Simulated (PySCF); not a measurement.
Ga(H)2(OSiMe3), SMILES [GaH2][O][Si](C)(C)C (GFN2-xTB optimised geometry):

```
17

Ga     1.149    -1.981     0.000
H      2.698    -1.981     0.000
H      0.264    -3.253    -0.003
O      0.352    -0.456     0.000
Si    -0.416     1.010     0.025
C      0.725     2.268    -0.843
C     -2.067     0.807    -0.908
C     -0.699     1.469     1.854
H      0.270     3.253    -0.875
H      0.936     1.966    -1.865
H      1.677     2.358    -0.326
H     -1.902     0.489    -1.933
H     -2.620     1.740    -0.934
H     -2.698     0.060    -0.433
H      0.242     1.538     2.392
H     -1.308     0.722     2.356
H     -1.205     2.425     1.946
```

Method: PBE0/def2-SVP (PySCF).

Question: What are the frontier orbital energies and the dipole moment?

Answer: HOMO-2 -8.53 eV, HOMO-1 -7.90 eV, HOMO -7.49 eV, LUMO -1.01 eV, LUMO+1 0.91 eV; dipole moment 0.18 D.

On the same geometry PBE/def2-SVP (PySCF) gives HOMO-2 -7.20 eV, HOMO-1 -6.57 eV, HOMO -6.09 eV, LUMO -1.80 eV, LUMO+1 0.01 eV; dipole moment 0.36 D.

Meta-Löwdin charges at PBE0/def2-SVP: Ga1 0.52, H2 -0.09, H3 -0.09, O4 -0.75, Si5 1.09, C6 -0.57, C7 -0.57, C8 -0.56, H9 0.11, H10 0.11, H11 0.11, H12 0.11, H13 0.11, H14 0.11, H15 0.11, H16 0.11, H17 0.11.
